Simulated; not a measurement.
Ne IV, 7 electrons, occupied as [He] 2s2 2p3.

Method: scalar-relativistic Kohn-Sham, PBE, spin-polarised, spherical densities, finite nucleus; open shells are filled with parallel spins first; Fermi nuclear charge, rms radius 3.0055 fm; computed with a radial shooting solver on a logarithmic mesh with Libxc functionals.

Energy parts (eV):
part                     energy
total                 -3383.979
kinetic                3386.495
electron-nucleus      -7666.531
Hartree                1184.546
exchange-correlation   -288.489

Orbitals (lengths in bohr, moments of r in powers of bohr; r(90%) holds 90 % of the orbital's charge):
| orbital | occ. | eigenvalue (eV) | r(90%) |
|---|---|---|---|
| 1s up | 1 | -915.0511 | 0.283 |
| 1s down | 1 | -911.4965 | 0.282 |
| 2s up | 1 | -106.3164 | 1.23 |
| 2s down | 1 | -97.9176 | 1.27 |
| 2p up | 3 | -83.7457 | 1.23 |
| 2p down | 0 | -74.9256 | 1.30 |

The highest occupied level is 2p up at -83.746 eV. For comparison, the ionisation energy in NIST's Atomic Spectra Database is 97.190 eV (semi-empirical). In exact Kohn-Sham theory the highest level is minus the ionisation energy, but local and semilocal functionals leave it too shallow, through self-interaction and a potential that decays too fast; potentials with the right tail come closer. The electron density at the nucleus is 657.7 e/bohr^3 (large components only). Summed over all electrons, <r^2> = 3.648 bohr^2, which gives a Langevin (diamagnetic) susceptibility term of -2.89 x 10^-6 cm^3/mol.

Timing: the run behind this needed 0.07 s of wall time on one thread (processor not recorded).
